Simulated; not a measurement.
# Nudged elastic band run: CH5BClN

Input:

```yaml
crystal:
  periodic: [false, false, false]
  atoms:
    - { symbol: C, position_ang: [0.511075, 0.483011, -0.981402] }
    - { symbol: "N", position_ang: [-0.405909, -0.223225, -0.105949] }
    - { symbol: B, position_ang: [-0.263089, -0.419365, 1.261029] }
    - { symbol: Cl, position_ang: [-1.510989, -1.322401, 2.161695] }
    - { symbol: H, position_ang: [0.905952, -0.174084, -1.775999] }
    - { symbol: H, position_ang: [0.027153, 1.347402, -1.468925] }
    - { symbol: H, position_ang: [1.362863, 0.856946, -0.396465] }
    - { symbol: H, position_ang: [-1.227735, -0.60264, -0.569307] }
    - { symbol: H, position_ang: [0.68918, 0.007956, 1.858123] }
basis:
  gaussian: { orbitals: def2-SVP }
hamiltonian:
  xc: b3lyp
neb:
  order_check: false
  images: 9
  f_tol: 0.05
  max_iterations: 60
  final_atoms:
    - { symbol: C, position_ang: [0.18862658, 0.85559602, -0.25801697] }
    - { symbol: "N", position_ang: [0.01247384, -0.59487994, -0.64256028] }
    - { symbol: B, position_ang: [0.03934578, -0.16459584, 0.92316805] }
    - { symbol: Cl, position_ang: [-1.58833602, -0.36402052, 1.73375299] }
    - { symbol: H, position_ang: [0.80127813, -1.07255606, -1.07224973] }
    - { symbol: H, position_ang: [-0.65303394, 1.4690441, -0.59339034] }
    - { symbol: H, position_ang: [1.16395482, 1.2477257, -0.56202201] }
    - { symbol: H, position_ang: [-0.87834921, -0.84894209, -1.06494303] }
    - { symbol: H, position_ang: [1.00254103, -0.57377137, 1.51906133] }
  initial_path:
    images:
      - { positions_ang: [[0.511075, 0.483011, -0.981402], [-0.405909, -0.223225, -0.105949], [-0.263089, -0.419365, 1.261029], [-1.510989, -1.322401, 2.161695], [0.905952, -0.174084, -1.775999], [0.027153, 1.347402, -1.468925], [1.362863, 0.856946, -0.396465], [-1.227735, -0.60264, -0.569307], [0.68918, 0.007956, 1.858123]] }
      - { positions_ang: [[0.47017644, 0.52643851, -0.97174344], [-0.2933409, -0.29867762, -0.15863311], [-0.23294213, -0.43892574, 1.23452662], [-1.52542442, -1.02276645, 2.09033237], [0.88550959, -0.21598916, -1.72068168], [-0.1161146, 1.34390965, -1.3339264], [1.31686676, 0.94671985, -0.41286604], [-1.10851571, -0.69281915, -0.61527783], [0.69228597, -0.19428989, 1.87106951]] }
      - { positions_ang: [[0.42927788, 0.56986603, -0.96208488], [-0.1807728, -0.37413024, -0.21131722], [-0.20279526, -0.45848647, 1.20802424], [-1.53985984, -0.72313189, 2.01896973], [0.86506719, -0.25789433, -1.66536436], [-0.25938219, 1.34041729, -1.1989278], [1.27087051, 1.0364937, -0.42926708], [-0.98929642, -0.78299831, -0.66124866], [0.69539194, -0.39653578, 1.88401602]] }
      - { positions_ang: [[0.38837932, 0.61329354, -0.95242632], [-0.06820471, -0.44958286, -0.26400133], [-0.1726484, -0.47804721, 1.18152187], [-1.55429527, -0.42349734, 1.9476071], [0.84462478, -0.29979949, -1.61004705], [-0.40264979, 1.33692494, -1.0639292], [1.22487427, 1.12626755, -0.44566812], [-0.87007713, -0.87317746, -0.70721949], [0.69849792, -0.59878167, 1.89696253]] }
      - { positions_ang: [[0.34748076, 0.65672106, -0.94276777], [0.04436339, -0.52503548, -0.31668543], [-0.14250153, -0.49760794, 1.15501949], [-1.56873069, -0.12386279, 1.87624447], [0.82418238, -0.34170465, -1.55472973], [-0.54591738, 1.33343258, -0.9289306], [1.17887802, 1.2160414, -0.46206916], [-0.75085784, -0.96335662, -0.75319032], [0.70160389, -0.80102756, 1.90990904]] }
      - { positions_ang: [[0.3065822, 0.70014857, -0.93310921], [0.15693149, -0.6004881, -0.36936954], [-0.11235466, -0.51716868, 1.12851711], [-1.58316611, 0.17577177, 1.80488184], [0.80373997, -0.38360982, -1.49941241], [-0.68918498, 1.32994023, -0.793932], [1.13288178, 1.30581525, -0.4784702], [-0.63163855, -1.05353577, -0.79916115], [0.70470986, -1.00327345, 1.92285556]] }
      - { positions_ang: [[0.28299107, 0.73123806, -0.79809076], [0.12803996, -0.59936647, -0.42400769], [-0.08201457, -0.44665411, 1.0874473], [-1.58420009, 0.06781331, 1.79065607], [0.8032476, -0.52139906, -1.41397987], [-0.68195477, 1.357761, -0.75382366], [1.13909638, 1.29419734, -0.49518056], [-0.68098068, -1.01261704, -0.85231753], [0.7642761, -0.91737304, 1.84209671]] }
      - { positions_ang: [[0.25939995, 0.76232755, -0.66307231], [0.09914843, -0.59824483, -0.47864584], [-0.05167448, -0.37613954, 1.04637749], [-1.58523408, -0.04014515, 1.7764303], [0.80275523, -0.65918831, -1.32854734], [-0.67472456, 1.38558178, -0.71371533], [1.14531099, 1.28257943, -0.51189092], [-0.73032282, -0.9716983, -0.9054739], [0.82384233, -0.83147262, 1.76133787]] }
      - { positions_ang: [[0.23580883, 0.79341704, -0.52805387], [0.0702569, -0.5971232, -0.53328399], [-0.02133439, -0.30562497, 1.00530768], [-1.58626806, -0.1481036, 1.76220453], [0.80226287, -0.79697756, -1.2431148], [-0.66749436, 1.41340255, -0.673607], [1.1515256, 1.27096152, -0.52860129], [-0.77966495, -0.93077956, -0.95863028], [0.88340857, -0.7455722, 1.68057902]] }
      - { positions_ang: [[0.2122177, 0.82450653, -0.39303542], [0.04136537, -0.59600157, -0.58792213], [0.00900569, -0.23511041, 0.96423786], [-1.58730204, -0.25606206, 1.74797876], [0.8017705, -0.93476681, -1.15768227], [-0.66026415, 1.44122333, -0.63349867], [1.15774021, 1.25934361, -0.54531165], [-0.82900708, -0.88986083, -1.01178666], [0.9429748, -0.65967179, 1.59982018]] }
      - { positions_ang: [[0.18862658, 0.85559602, -0.25801697], [0.01247384, -0.59487994, -0.64256028], [0.03934578, -0.16459584, 0.92316805], [-1.58833602, -0.36402052, 1.73375299], [0.80127813, -1.07255606, -1.07224973], [-0.65303394, 1.4690441, -0.59339034], [1.16395482, 1.2477257, -0.56202201], [-0.87834921, -0.84894209, -1.06494303], [1.00254103, -0.57377137, 1.51906133]] }
```

Run as:

```bash
$ dft run input.yaml --threads 2 --pin off --max-ram 3072MiB --backend cpu --events-out ev --progress --plain --runs-dir out
```

Output, in part (warnings, iteration lines, the closing report on the highest movable image, with atoms numbered from 0):

```
NEB end point (image 0): max|allowed force component| = 1.263e-2 eV/Å (the criterion of neb.relax_end_points is 1.000e-2)
NEB end point (image 10): max|allowed force component| = 1.257e-2 eV/Å (the criterion of neb.relax_end_points is 1.000e-2)
NEB iter   1: max|band force component| = 6.875e0 eV/Å  barrier→ = 5.5670 eV  barrier← = 4.2315 eV  Δτ_max = 0.2000 Å  (290 SCF iters)
NEB iter   2: max|band force component| = 3.707e0 eV/Å  barrier→ = 4.9738 eV  barrier← = 3.6383 eV  Δτ_max = 0.2000 Å  (259 SCF iters)
NEB iter   3: max|band force component| = 3.048e0 eV/Å  barrier→ = 4.5780 eV  barrier← = 3.2426 eV  Δτ_max = 0.2000 Å  (259 SCF iters)
NEB iter   4: max|band force component| = 4.194e0 eV/Å  barrier→ = 4.6754 eV  barrier← = 3.3399 eV  Δτ_max = 0.1011 Å  (259 SCF iters)
NEB iter   5: max|band force component| = 2.408e0 eV/Å  barrier→ = 4.5317 eV  barrier← = 3.1962 eV  Δτ_max = 0.1021 Å  (260 SCF iters)
NEB iter   6: max|band force component| = 8.725e-1 eV/Å  barrier→ = 4.3494 eV  barrier← = 3.0140 eV  Δτ_max = 0.1659 Å  (257 SCF iters)
NEB iter   7: max|band force component| = 6.703e-1 eV/Å  barrier→ = 4.2594 eV  barrier← = 2.9239 eV  Δτ_max = 0.0512 Å  (259 SCF iters)
NEB iter   8: max|band force component| = 5.020e-1 eV/Å  barrier→ = 4.2309 eV  barrier← = 2.8955 eV  CI = image 7  Δτ_max = 0.1338 Å  (263 SCF iters)
NEB iter   9: max|band force component| = 9.261e-1 eV/Å  barrier→ = 4.1425 eV  barrier← = 2.8070 eV  CI = image 7  Δτ_max = 0.0695 Å  (261 SCF iters)
NEB iter  10: max|band force component| = 7.052e-1 eV/Å  barrier→ = 4.0748 eV  barrier← = 2.7394 eV  CI = image 7  Δτ_max = 0.1467 Å  (257 SCF iters)
NEB iter  11: max|band force component| = 7.462e-1 eV/Å  barrier→ = 3.8280 eV  barrier← = 2.4925 eV  CI = image 7  Δτ_max = 0.1397 Å  (262 SCF iters)
NEB iter  12: max|band force component| = 7.185e-1 eV/Å  barrier→ = 3.7909 eV  barrier← = 2.4554 eV  CI = image 7  Δτ_max = 0.0444 Å  (259 SCF iters)
NEB iter  13: max|band force component| = 2.914e-1 eV/Å  barrier→ = 3.7719 eV  barrier← = 2.4364 eV  CI = image 7  Δτ_max = 0.0283 Å  (240 SCF iters)
NEB iter  14: max|band force component| = 1.637e-1 eV/Å  barrier→ = 3.7664 eV  barrier← = 2.4309 eV  CI = image 7  Δτ_max = 0.0091 Å  (226 SCF iters)
NEB iter  15: max|band force component| = 9.700e-2 eV/Å  barrier→ = 3.7661 eV  barrier← = 2.4307 eV  CI = image 7  Δτ_max = 0.0051 Å  (212 SCF iters)
NEB iter  16: max|band force component| = 6.112e-2 eV/Å  barrier→ = 3.7656 eV  barrier← = 2.4301 eV  CI = image 7  Δτ_max = 0.0039 Å  (192 SCF iters)
NEB iter  17: max|band force component| = 2.200e-2 eV/Å  barrier→ = 3.7654 eV  barrier← = 2.4299 eV  CI = image 7  Δτ_max = 0.0000 Å  (428 SCF iters)
Total energy: -15800.20152775 eV, -580.6466963834 hartree
Atom 0 at     0.307367     0.683724    -0.426051 Å, force     0.009853     0.009325    -0.005198 eV/Å
Atom 1 at     0.082747    -0.991843    -0.449456 Å, force     0.005831     0.000588    -0.002331 eV/Å
Atom 2 at     0.003813    -0.297903     0.881992 Å, force    -0.006800    -0.002370    -0.000845 eV/Å
Atom 3 at    -1.683034    -0.122735     1.588394 Å, force     0.002681    -0.000885    -0.000596 eV/Å
Atom 4 at     0.520885    -0.119874    -1.327424 Å, force    -0.004592    -0.004463     0.003194 eV/Å
Atom 5 at    -0.522795     1.326635    -0.719175 Å, force    -0.001851    -0.003677     0.001055 eV/Å
Atom 6 at     1.346690     1.018774    -0.403844 Å, force    -0.003450    -0.002520     0.003297 eV/Å
Atom 7 at    -0.870266    -1.082958    -0.824969 Å, force    -0.001800     0.002870     0.002305 eV/Å
Atom 8 at     0.903095    -0.460219     1.663334 Å, force     0.000128     0.001131    -0.000881 eV/Å
Dipole moment:     0.178433     0.213095    -0.790317 e Å
```

It converged. Neighbouring images differ by up to 1.4 eV, so the band resolves the path poorly. A vibrational analysis at the climbing image gives one clearly imaginary mode, 1319i cm⁻¹: a first-order saddle point. The orbitals stay closed-shell, which can raise the energy where a bond breaks towards radicals; this wasn't checked here.

Final band (atoms are numbered from 1 in the order of the input):

```csv
image,path coordinate (Å),energy (eV),C1–H5 (Å),C1–B3 (Å),N2–H5 (Å)
0,0.00,0.00,1.10,2.54,2.12
1,0.45,0.04,1.10,2.53,2.13
2,0.90,0.20,1.10,2.49,2.14
3,1.34,0.46,1.10,2.44,2.14
4,1.79,0.77,1.09,2.35,2.12
5,2.24,1.28,1.08,2.19,1.97
6,2.69,2.65,1.08,1.94,1.69
7,3.14,3.77,1.23,1.66,1.31
8,3.63,2.56,1.70,1.54,1.03
9,4.13,1.56,2.05,1.55,1.01
10,4.63,1.34,2.18,1.57,1.02
```

Time of the run: 4.4 min on 2 threads of Arm Neoverse V1, with other jobs on the host, peak memory 0.16 GiB.
